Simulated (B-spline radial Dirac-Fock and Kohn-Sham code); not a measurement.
Compton profile of Pa¹⁷⁺

System: protactinium as Pa¹⁷⁺ in the configuration [Xe] 4f14 5d6.

Input of the calculation (task.json; shells as n, l, electrons):

```json
{"items": [{
  "Z": 91,
  "q": 17,
  "cfg": [[1, 0, 2], [2, 0, 2], [2, 1, 6], [3, 0, 2], [3, 1, 6], [3, 2, 10], [4, 0, 2], [4, 1, 6], [4, 2, 10], [4, 3, 14], [5, 0, 2], [5, 1, 6], [5, 2, 6]],
  "A": 231,
  "rrms": 5.6995,
  "do": ["scatter"],
  "s": [0.0, 0.05, 0.1, 0.15, 0.2, 0.25, 0.3, 0.35, 0.4, 0.45, 0.5, 0.6, 0.7, 0.8, 0.9, 1.0, 1.1, 1.2, 1.4, 1.6, 1.8, 2.0, 2.5, 3.0, 3.5, 4.0, 5.0, 6.0],
  "pz": [0, 0.1, 0.2, 0.3, 0.4, 0.5, 0.6, 0.8, 1.0, 1.2, 1.4, 1.6, 1.8, 2.0, 2.5, 3.0, 4.0, 5.0, 7.0, 10.0, 15.0, 20.0, 30.0, 40.0, 60.0, 100.0],
  "hv_scatter": [1000, 2000, 5000, 10000, 50000, 100000, 200000, 500000]
}]}
```

Run with: `python xray_run.py task.json out`

Model: the impulse approximation on Dirac-Fock orbitals of the configuration average with a finite nucleus. Program: a radial B-spline solver. pz is in atomic units of momentum; subshell profiles are per electron, for a selection of subshells; open shells are spread over both j values by their weights.

```tsv
pz	J total	J 4d3/2	J 5d3/2	J 5d5/2
0	4.965	0.0598	0.132	0.135
0.3	4.951	0.0598	0.132	0.135
0.4	4.939	0.0598	0.132	0.135
0.5	4.925	0.0598	0.132	0.135
0.6	4.906	0.0598	0.132	0.135
0.8	4.859	0.0598	0.132	0.135
1	4.796	0.0598	0.132	0.135
1.2	4.717	0.0598	0.131	0.134
1.4	4.621	0.0598	0.130	0.133
1.6	4.508	0.0598	0.128	0.131
1.8	4.379	0.0597	0.125	0.127
2	4.237	0.0597	0.121	0.123
2.5	3.840	0.0594	0.105	0.105
3	3.434	0.0588	0.0826	0.0812
4	2.776	0.0561	0.0387	0.0362
5	2.360	0.0506	0.0145	0.0133
7	1.762	0.0336	0.00677	0.00702
10	1.063	0.0115	0.00422	0.00398
15	0.5272	0.00246	0.000617	0.000585
20	0.3014	0.00225	0.000463	0.000481
30	0.1211	0.000937	0.000219	0.000202
40	0.05816	0.000257	6.14e-05	5.19e-05
60	0.01910	2.19e-05	5.22e-06	3.82e-06
100	0.004481	< 1e-6	< 1e-6	< 1e-6
```

J(0) = 4.965. The 5p3/2 subshell gives the largest part, 13 %.

Mean momentum ⟨p⟩ by subshell (a.u.): 1s1/2 109, 2s1/2 38.8, 2p1/2 50.3, 2p3/2 40.8, 3s1/2 19.3, 3p1/2 22.9, 3p3/2 20.1, 3d3/2 24.1, 3d5/2 23.2, 4s1/2 10.3, 4p1/2 11.6, 4p3/2 10.4, 4d3/2 11.7, 4d5/2 11.3, 4f5/2 12.4, 4f7/2 12.2, 5s1/2 5.27, 5p1/2 5.71, 5p3/2 5.24, 5d3/2 5.52, 5d5/2 5.39.
